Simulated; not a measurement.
Calculated with an electronic-structure code: Na$_{3}$CdP$_{2}$, relaxation

Run with:

```bash
dft run input.yaml --threads 2 --pin off --max-ram 2560MiB --backend cpu --events-out ev --progress --plain --runs-dir out
```

The input file (plane waves):

```yaml
crystal:
  lattice:
    - [0.0, 0.0, 6.218404]
    - [6.930599, 0.0, 0.0]
    - [3.4653, 6.750504, -3.109202]
  atoms:
    - { symbol: Na, position: [0.25, 0.5, 0.0] }
    - { symbol: Na, position: [0.75, 0.5, 0.0] }
    - { symbol: Cd, position: [0.25, 0.0, 0.0] }
    - { symbol: Cd, position: [0.75, 0.0, 0.0] }
    - { symbol: P, position: [0.10055, 0.09575, 0.2011] }
    - { symbol: P, position: [0.89945, 0.90425, 0.7989] }
    - { symbol: P, position: [0.39945, 0.29685, 0.7989] }
    - { symbol: P, position: [0.60055, 0.70315, 0.2011] }
    - { symbol: Na, position: [0.30794, 0.00409, 0.61588] }
    - { symbol: Na, position: [0.69206, 0.99591, 0.38412] }
    - { symbol: Na, position: [0.19206, 0.61997, 0.38412] }
    - { symbol: Na, position: [0.80794, 0.38003, 0.61588] }
  symmetry: { tolerance: 0.0003 }
kpoints:
  mp_grid: { grid: [4, 4, 4], shift: [0, 0, 0] }
magnetization:
  spin_polarized: false
scf:
  occupations: { method: fermi_dirac, width: 0.1068 }
  lower_state_search: "off"
hamiltonian:
  pseudopotentials: { kind: paw }
  xc: r2scan
basis:
  ecutwfc: 500
  fft_grid_basis: typed
relax:
  max_steps: 80
  cell: { p_target: 0.0 }
output:
  forces: true
  stress: true
  eigenvalues: true
  bader: true
  populations: true
  elf: true
  write_potential: true
  volumetric_format: npy
  dos:
    e_range: [-12, 8]
    de: 0.05
    projected: { site_lists: { Cd: [Cd], Na: [Na], P: [P] } }
checkpoint:
  read: saved_state
```

The saved state is a converged single point of the same cell.

Steps (the last is an SCF on plane waves selected anew at the relaxed cell):

```json
{"step": "1", "ΔF (meV/atom)": "0.0", "max force (eV/Å)": "1.405", "P (GPa)": "2.99", "volume (Å³)": "290.93", "SCF iterations": "6", "step was": "accepted"}
{"step": "2", "ΔF (meV/atom)": "-66.2", "max force (eV/Å)": "0.137", "P (GPa)": "0.01", "volume (Å³)": "292.97", "SCF iterations": "7", "step was": "accepted"}
{"step": "3", "ΔF (meV/atom)": "-69.2", "max force (eV/Å)": "0.031", "P (GPa)": "-0.06", "volume (Å³)": "290.07", "SCF iterations": "5", "step was": "accepted"}
{"step": "4", "ΔF (meV/atom)": "-74.0", "max force (eV/Å)": "0.146", "P (GPa)": "-0.15", "volume (Å³)": "281.66", "SCF iterations": "7", "step was": "accepted"}
{"step": "5", "ΔF (meV/atom)": "-75.1", "max force (eV/Å)": "0.162", "P (GPa)": "-0.01", "volume (Å³)": "277.76", "SCF iterations": "6", "step was": "accepted"}
{"step": "6", "ΔF (meV/atom)": "-77.1", "max force (eV/Å)": "0.066", "P (GPa)": "-0.18", "volume (Å³)": "275.06", "SCF iterations": "6", "step was": "accepted"}
{"step": "7", "ΔF (meV/atom)": "-77.6", "max force (eV/Å)": "0.028", "P (GPa)": "-0.08", "volume (Å³)": "276.35", "SCF iterations": "6", "step was": "accepted"}
{"step": "8", "ΔF (meV/atom)": "-77.7", "max force (eV/Å)": "0.008", "P (GPa)": "0.05", "volume (Å³)": "274.52", "SCF iterations": "6", "step was": "accepted"}
{"step": "9", "ΔF (meV/atom)": "-77.7", "max force (eV/Å)": "0.003", "P (GPa)": "-0.02", "volume (Å³)": "274.76", "SCF iterations": "6", "step was": "accepted"}
{"step": "10", "ΔF (meV/atom)": "-77.7", "max force (eV/Å)": "0.003", "P (GPa)": "-0.02", "volume (Å³)": "274.76", "SCF iterations": "6", "step was": "new basis"}
```

Before:

Symmetry: Ibam, No. 72, orthorhombic system. The conventional cell has a = 6.931 Å, b = 13.501 Å, c = 6.218 Å, α = 90.00°, β = 90.00°, γ = 90.00°. Around Na on site b lie 4 P at 2.95 Å and 2 Na at 3.11 Å. Cd on site a has 4 P at 2.47 Å as nearest neighbours. Around P on site j lie 2 Cd at 2.47 Å. Na on site j has 4 P at 2.91 to 3.35 Å and 2 Cd at 3.29 Å as nearest neighbours.

The relaxed structure.

The structure is orthorhombic, space group Ibam (No. 72). The conventional cell has a = 6.237 Å, b = 14.517 Å, c = 6.069 Å, α = 90.00°, β = 90.00°, γ = 90.00°. Around Na on site b lie 4 P at 2.85 Å and 2 Na at 3.03 Å and 2 Cd at 3.12 Å. Around Cd on site a lie 4 P at 2.67 Å and 2 Cd at 3.03 Å. Around P on site j lie 2 Cd at 2.67 Å and 4 Na at 2.85 to 3.02 Å. Na on site j is surrounded by 4 P at 2.90 to 3.19 Å.

```
Na Cd P
1.0
     0.00000    0.00000    6.06890
     6.23725    0.00000    0.00000
     3.11862    7.25866   -3.03445
Na Cd P
6 2 4
Direct
  0.25000 0.50000 0.00000
  0.75000 0.50000 0.00000
  0.31606 0.95026 0.63212
  0.68394 0.04974 0.36788
  0.18394 0.58238 0.36788
  0.81606 0.41762 0.63212
  0.25000 0.00000 0.00000
  0.75000 0.00000 0.00000
  0.11677 0.10792 0.23354
  0.88323 0.89208 0.76646
  0.38323 0.34147 0.76646
  0.61677 0.65853 0.23354
```

```yaml
free_energy_lowered_by: 77.7 meV/atom
volume_change: -5.56 %
final_pressure: -0.02 GPa
scf_cycles_on_the_path: 10
```

The run took 190 s of wall time on 2 CPU thread(s) of a shared host, from a saved density.
